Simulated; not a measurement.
Task: The table gives one normalised radial function P(r) = r R(r) of Fl in [Rn] 5f14 6d10 7s2 7p2 (r in bohr). Method: scalar-relativistic Kohn-Sham, r2SCAN, spin-polarised, spherical densities, finite nucleus; open shells are filled with parallel spins first (spin-orbit coupling, left out, can overturn this in heavy ions); meta-GGA in the generalised Kohn-Sham scheme; Fermi nuclear charge, rms radius 6.1 fm (estimated from 0.836 A^(1/3) + 0.57 fm); computed with a radial shooting solver on a logarithmic mesh with Libxc functionals.

| r | P |
|---|---|
| 0.0008416 | 0.0053 |
| 0.00136 | 0.0109 |
| 0.002216 | 0.0224 |
| 0.003609 | 0.0449 |
| 0.005833 | 0.0853 |
| 0.009502 | 0.1507 |
| 0.01548 | 0.2262 |
| 0.02502 | 0.2380 |
| 0.04075 | 0.0535 |
| 0.06586 | -0.2762 |
| 0.1073 | -0.1881 |
| 0.1748 | 0.4180 |
| 0.2825 | -0.0288 |
| 0.4601 | -0.5971 |
| 0.7436 | 0.7035 |
| 1.211 | 1.0383 |
| 1.973 | 0.2907 |
| 3.189 | 0.0214 |
| 5.195 | 0.0003 |
| 8.464 | 0.0000 |

Which n and l does it have? It may be an empty orbital.

Result: n = 6, l = 1: the number of nodes gives n - l - 1 = 4, the rise at small r (about r^(l+1), flatter next to the nucleus through relativity) gives l, and the extent must fit the shell. The curve is that of 6p up; the table hardly tells the two spins apart. 6p up: eigenvalue -79.158 eV, 4 radial nodes at r = 0.0442, 0.125, 0.279, 0.595 bohr, <r> = 1.11 bohr, 90 % of the charge inside 1.58 bohr.

The run behind this took 0.43 s of wall time on one thread (processor not recorded).
